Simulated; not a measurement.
The cluster YC₄⁺, 5 atoms. Hardware: 4 threads of Intel Xeon Platinum 8259CL on a shared host.

In the def2 sets Y takes a core potential; there is no spin–orbit coupling. Correlated methods freeze 4 core orbitals; core or outer-core shells of Y are correlated, in sets that lack core-valence functions.

(1) How many basis functions does each of these runs have, and roughly what does it cost? MP2/def2-TZVP, charge 1 singlet, energy, from earlier orbitals; HF/STO-3G, charge 1 singlet, energy; CCSD(T)/def2-TZVPP, charge 1 singlet, energy, from earlier orbitals; LC-ωPBE/def2-TZVP, charge 1 singlet, energy, from earlier orbitals; r2SCAN0-D4/def2-TZVP, charge 1 singlet, energy, from earlier orbitals; PBE0-D4/def2-SVP, charge 1 singlet, energy, from earlier orbitals; B3LYP-D4/def2-SVP, charge 1 singlet, relaxation, 6 steps; PBE0-D4/def2-TZVP, charge 1 singlet, energy, from earlier orbitals; PBE-D4/def2-SVP, charge 1 singlet, energy, from earlier orbitals; r2SCAN-D4/def2-TZVP, charge 1 singlet, energy, from earlier orbitals; PBE-D4/def2-TZVP, charge 1 singlet, energy and forces, from earlier orbitals; BLYP-D4/def2-TZVP, charge 1 singlet, energy, from earlier orbitals.

Answers

(1) Other jobs shared the machine, so times can vary by a factor of up to 3. A dash marks memory too small to be measured apart from the calling script's.

```
                                                                         run  functions  fitting or Cholesky vectors  wall time  peak host memory (GiB)
                                         HF/STO-3G, charge 1 singlet, energy         47                          583     0.45 s                       –
            PBE-D4/def2-SVP, charge 1 singlet, energy, from earlier orbitals         87                          921        1 s                       –
           PBE0-D4/def2-SVP, charge 1 singlet, energy, from earlier orbitals         87                          976      1.4 s                       –
          BLYP-D4/def2-TZVP, charge 1 singlet, energy, from earlier orbitals        164                         1056      2.2 s                       –
PBE-D4/def2-TZVP, charge 1 singlet, energy and forces, from earlier orbitals        164                         1056      2.5 s                       –
              MP2/def2-TZVP, charge 1 singlet, energy, from earlier orbitals        164                         1151      2.7 s                       –
          PBE0-D4/def2-TZVP, charge 1 singlet, energy, from earlier orbitals        164                         1102      2.7 s                       –
       r2SCAN0-D4/def2-TZVP, charge 1 singlet, energy, from earlier orbitals        164                         1102      2.8 s                       –
          LC-ωPBE/def2-TZVP, charge 1 singlet, energy, from earlier orbitals        164                         1056      2.9 s                       –
        r2SCAN-D4/def2-TZVP, charge 1 singlet, energy, from earlier orbitals        164                         1056      3.1 s                       –
                    B3LYP-D4/def2-SVP, charge 1 singlet, relaxation, 6 steps         87                          988       12 s                       –
         CCSD(T)/def2-TZVPP, charge 1 singlet, energy, from earlier orbitals        180                         1175       37 s                       2
```
